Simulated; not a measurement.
Consider the substitution at a C–C bond: `CC1(F)[SiH2]S1` + `[OH][Ta]([OH])([OH])([F])[F]` → `C[O][Ta]([OH])([OH])([F])[F]` + `FC1[SiH2]S1`.

Gas-phase electronic energies from the program, PBE0-D4/def2-TZVP geometries. CCSD(T)/CBS adds triple-zeta CCSD(T) − MP2 to the extrapolated MP2 energy (def2 sets, frozen cores). Elements past krypton have def2 core potentials. For Ta outer-core shells are correlated without core-valence functions, which leaves a few kJ/mol of doubt a bond. Each species was taken in one conformer, which may not be the lowest.

```json
{"species": "`CC1(F)[SiH2]S1`", "CCSD(T)/CBS(def2) energy (Eh)": "-865.74607"}
{"species": "`[OH][Ta]([OH])([OH])([F])[F]`", "CCSD(T)/CBS(def2) energy (Eh)": "-484.09907"}
{"species": "`C[O][Ta]([OH])([OH])([F])[F]`", "CCSD(T)/CBS(def2) energy (Eh)": "-523.34600"}
{"species": "`FC1[SiH2]S1`", "CCSD(T)/CBS(def2) energy (Eh)": "-826.47756"}
```

(1) Work out ΔE.

Largest T1 diagnostic among the species: 0.018.

Answers

(1) ΔE = (-523.34600) + (-826.47756) − (-865.74607) − (-484.09907) = 0.02158 Eh = +13.5 kcal/mol.

In def2-TZVPP, CCSD(T) changes the Hartree–Fock value by +2.0 kcal/mol (the triples alone add +0.1 kcal/mol) and MP2 changes it by +3.4 kcal/mol. The D4 term adds +1.2 kcal/mol with B3LYP and +0.6 kcal/mol with PBE0; it sums over pairs of atoms, weighted by their polarisabilities, and B3LYP, whose exchange is more repulsive, gets the larger term.

B3LYP here is the variant with VWN-RPA as its local correlation; programs differ in this.

Wall-clock times of runs on species here (7 to 12 atoms): PBE0-D4/def2-TZVPP single point (4 runs), 2.2 to 6 s each on 2 to 4 threads, plus one NVIDIA H100 GPU for one of the runs; PBE0-D4/def2-TZVP vibrational analysis, 97 s on 2 threads. They ran on AMD EPYC 7R13 or Arm Neoverse V1. The hosts and some GPUs were shared, so the times are rough. The program was a development build.
